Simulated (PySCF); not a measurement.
The 23-electron isoelectronic series, spin-free X2C

All values are computed (PySCF 2.14, energy differences of UHF-based or UKS calculations, no spin-orbit coupling). Each ion has its own even-tempered basis scaled to its charge (17s13p7d4f3g for the first); frozen: [Ne]. Ionisation energies in eV.

| ion | configuration | UHF | LDA | PBE | PBE0 | r2SCAN | MP2 (outer shells) | NIST (with spin-orbit, Breit and QED) |
| --- | --- | --- | --- | --- | --- | --- | --- | --- |
| Pa⁶⁸⁺ | [Ar] 3d5 (6S) | 8149.6 | 8143.0 | 8142.6 | 8144.8 | 8146.0 | 8149.8 | 8040 ± 50 (t) |
| U⁶⁹⁺ | [Ar] 3d5 (6S) | 8377.8 | 8371.1 | 8370.8 | 8373.0 | 8374.2 | 8378.1 | 8260 ± 50 (t) |
| Np⁷⁰⁺ | [Ar] 3d5 (6S) | 8609.3 | 8602.5 | 8602.1 | 8604.4 | 8605.6 | 8609.6 | 8480 ± 60 (t) |
| Pu⁷¹⁺ | [Ar] 3d5 (6S) | 8844.0 | 8837.0 | 8836.7 | 8839.0 | 8840.2 | 8844.3 | 8710 ± 60 (t) |
| Am⁷²⁺ | [Ar] 3d5 (6S) | 9082.0 | 9074.9 | 9074.5 | 9076.9 | 9078.1 | 9082.3 | 8950 ± 70 (t) |
| Cm⁷³⁺ | [Ar] 3d5 (6S) | 9323.2 | 9316.0 | 9315.6 | 9318.0 | 9319.3 | 9323.5 | 9180 ± 90 (t) |
| Bk⁷⁴⁺ | [Ar] 3d5 (6S) | 9567.7 | 9560.3 | 9560.0 | 9562.5 | 9563.7 | 9568.0 | 9420 ± 90 (t) |
| Cf⁷⁵⁺ | [Ar] 3d5 (6S) | 9815.6 | 9808.1 | 9807.7 | 9810.2 | 9811.5 | 9815.9 | 9660 ± 100 (t) |
| Es⁷⁶⁺ | [Ar] 3d5 (6S) | 10066.6 | 10059.0 | 10058.7 | 10061.2 | 10062.5 | 10066.9 | 9910 ± 110 (t) |
| Fm⁷⁷⁺ | [Ar] 3d5 (6S) | 10321.0 | 10313.2 | 10312.9 | 10315.4 | 10316.8 | 10321.3 | 10160 ± 120 (t) |

Each ion has its own basis, so a series isn't perfectly smooth.

NIST values marked (s) are semi-empirical, (t) theoretical. Open shells are high-spin determinants of the terms that Hund's rules give; for the heavier ions, far from LS coupling, these are not the ground levels.

Spin-orbit coupling of the open shells is absent from the calculated values and included in NIST's; it grows fast with Z.
